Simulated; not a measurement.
Species: U43+. Configuration: [Kr] 4d10 4f3.

All-electron calculation, Dirac Kohn-Sham, BLYP, spin-unpolarised, spherical densities, finite nucleus; open shells fill j = l - 1/2 first; Fermi nuclear charge, rms radius 5.8571 fm. Program: a radial shooting solver on a logarithmic mesh with Libxc functionals.

Energy parts (Ry):
total: -53858.9616
kinetic: 66327.0918
electron-nucleus: -132246.4710
Hartree: 12868.7248
exchange-correlation: -808.3072

Orbitals (lengths in bohr, moments of r in powers of bohr):
orbital,occ.,eigenvalue (Ry),<1/r>,small-component weight
1s1/2,2,-8636.056,122.4,1.27e-01
2s1/2,2,-1723.008,30.96,3.00e-02
2p1/2,2,-1668.038,30.95,3.02e-02
2p3/2,4,-1386.675,22.79,2.55e-02
3s1/2,2,-534.3305,11.33,1.04e-02
3p1/2,2,-509.2306,11.24,1.04e-02
3p3/2,4,-443.6337,9.098,9.02e-03
3d3/2,4,-403.6156,8.984,8.88e-03
3d5/2,6,-390.2799,8.551,8.54e-03
4s1/2,2,-223.8556,5.145,4.21e-03
4p1/2,2,-212.5319,5.057,4.13e-03
4p3/2,4,-192.8479,4.325,3.67e-03
4d3/2,4,-174.9381,4.189,3.50e-03
4d5/2,6,-171.0448,4.041,3.39e-03
4f5/2,3,-148.9990,3.846,3.09e-03
4f7/2,0,-147.8435,3.792,3.05e-03

The highest occupied level is 4f5/2 at -2027.2 eV. Summed over all electrons, <r^2> = 2.883 bohr^2, which gives a Langevin (diamagnetic) susceptibility term of -2.28 x 10^-6 cm^3/mol. For comparison, the ionisation energy in NIST's Atomic Spectra Database is 2070 eV (theoretical). In exact Kohn-Sham theory the highest level is minus the ionisation energy; the functional's error, spin-orbit coupling or QED terms that a run lacks, the filling of open shells and the uncertainty of a tabulated value can all part the two. The density falls to 0.001 e/bohr^3 at r = 0.95 bohr. The electron density at the nucleus is 6.129e+06 e/bohr^3.

Beside tabulated values, note that spin-unpolarised runs miss the spin-polarisation part of the exchange energy of open shells.

Time and hardware: the calculation behind this took 0.1 s of wall time on one thread (processor not recorded).
